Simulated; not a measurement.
Rn I, 86 electrons, occupied as [Rn]. All-electron calculation, non-relativistic Kohn-Sham, LDA (Slater exchange, Perdew-Wang correlation), spin-polarised, spherical densities, point nucleus; relativity is left out, which matters for an element this heavy. Program: a radial shooting solver on a logarithmic mesh with Libxc functionals.

Normalised radial functions P(r) = r R(r), r in bohr:

r,5d
0.002288,0.0001
0.002663,0.0001
0.0031,0.0002
0.003609,0.0003
0.004202,0.0005
0.004892,0.0008
0.005695,0.0012
0.00663,0.0018
0.007718,0.0027
0.008985,0.0042
0.01046,0.0063
0.01218,0.0095
0.01418,0.0141
0.0165,0.0209
0.01921,0.0305
0.02237,0.0441
0.02604,0.0627
0.03031,0.0878
0.03529,0.1205
0.04108,0.1616
0.04782,0.2109
0.05568,0.2664
0.06481,0.3236
0.07485,0.3722
0.08714,0.4067
0.1014,0.4099
0.1181,0.3670
0.1375,0.2672
0.1601,0.1087
0.1863,-0.0949
0.2169,-0.3121
0.2525,-0.4958
0.294,-0.5939
0.3422,-0.5641
0.3984,-0.3906
0.4638,-0.0924
0.54,0.2773
0.6286,0.6445
0.7318,0.9346
0.852,1.0942
0.9918,1.1069
1.155,0.9938
1.344,0.8015
1.565,0.5831
1.822,0.3827
2.121,0.2255
2.469,0.1184
2.874,0.0548
3.346,0.0221
3.895,0.0076
4.535,0.0022
5.279,0.0005
6.146,0.0001
7.155,0.0000
8.329,0.0000

5d: eigenvalue -52.005 eV, 2 radial nodes at r = 0.174, 0.483 bohr, <r> = 1.06 bohr, 90 % of the charge inside 1.57 bohr.

Cost: the calculation behind this took 0.42 s of wall time on one thread (processor not recorded).
